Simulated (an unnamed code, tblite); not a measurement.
Cost and result up the ladder for Ni(tmeda)(SMe)2 (C₈H₂₂N₂NiS₂) (35 atoms). Total charge 0; singlet. Geometry: PBE-D4/def2-SVP.

```tsv
atom	x (Å)	y (Å)	z (Å)
Ni1	-0.2834	-0.0720	0.4381
N2	0.3876	1.5244	-0.6514
C3	-0.7653	2.0988	-1.3730
C4	0.9884	2.5617	0.2110
C5	1.4025	0.9750	-1.5779
C6	0.9528	-0.3797	-2.0880
N7	0.6361	-1.2659	-0.9457
C8	1.8543	-1.8247	-0.3264
C9	-0.2399	-2.3719	-1.3820
H10	-0.4495	2.9586	-2.0106
H11	-1.5017	2.4433	-0.6208
H12	-1.2459	1.3339	-2.0112
H13	1.3615	3.4175	-0.3993
H14	1.8299	2.1250	0.7823
H15	0.2091	2.8957	0.9252
H16	2.3524	0.8759	-1.0153
H17	1.6022	1.6744	-2.4240
H18	1.7258	-0.8332	-2.7527
H19	0.0322	-0.2732	-2.6960
H20	2.4140	-2.4631	-1.0508
H21	1.5457	-2.4338	0.5457
H22	2.5182	-1.0140	0.0278
H23	0.2706	-3.0042	-2.1460
H24	-0.4985	-2.9683	-0.4840
H25	-1.1713	-1.9572	-1.8129
S26	-0.7017	-1.7752	1.7497
C27	-2.5111	-2.0320	1.7163
H28	-3.0198	-1.0844	1.9846
H29	-2.7609	-2.8144	2.4616
H30	-2.8688	-2.3707	0.7207
S31	-1.5222	1.2115	1.7090
C32	-0.7464	1.2095	3.3640
H33	-0.6277	0.1633	3.7107
H34	-1.4146	1.7596	4.0577
H35	0.2453	1.7100	3.3636
```

The unnamed code on 2 threads of AMD EPYC 7R13 on a shared host and a share (18 GiB) of an NVIDIA H100 80GB HBM3; xTB runs through tblite on one thread. Times are rough, summed over both states, and most runs start from the orbitals of an earlier one. No level here is sound enough to serve as a yardstick. The other state is a doublet.

The xTB rows come from tblite. LC-ωPBE has ω = 0.4 bohr⁻¹. Single mean-field runs in def2-TZVP are fitted with def2-universal-jkfit. HOMO above LUMO, or a gap near zero within one spin, warns that the state may not be the lowest or that an electron is smeared out.

Run but left out: PBE-D4/def2-TZVP, revPBE-D4/def2-TZVP (charge +1 doublet: an occupied level 0.13 to 0.14 eV above an empty one).

Raw xTB energies of ions are shifted by several eV.

```json
{"level": "B97M-V/def2-TZVP", "functions": "561", "vertical IE (eV)": "6.35", "remarks": "gap within one spin near zero (+1 doublet), restricted SCF unstable in HF (singlet)"}
{"level": "GFN2-xTB", "functions": "89", "vertical IE (eV)": "10.89", "remarks": "–"}
{"level": "GFN1-xTB", "functions": "111", "vertical IE (eV)": "11.68", "remarks": "–"}
{"level": "PBE0-D4/def2-TZVP", "functions": "561", "vertical IE (eV)": "6.45", "remarks": "restricted SCF unstable in HF (singlet), spin-contaminated (⟨S²⟩ 0.85) (+1 doublet)"}
{"level": "r2SCAN-D4/def2-TZVP (with forces)", "functions": "561", "vertical IE (eV)": "6.20", "remarks": "gap within one spin near zero (+1 doublet), restricted SCF unstable in HF (singlet)"}
{"level": "LC-ωPBE/def2-TZVP", "functions": "561", "vertical IE (eV)": "6.59", "remarks": "restricted SCF unstable in HF (singlet)"}
```

Problem. Estimate how long each takes.

Solution. LC-ωPBE/def2-TZVP 18 s; r2SCAN-D4/def2-TZVP (with forces) 23 s; PBE0-D4/def2-TZVP 30 s; B97M-V/def2-TZVP 31 s. On shared hardware such times vary by a factor of up to 3.
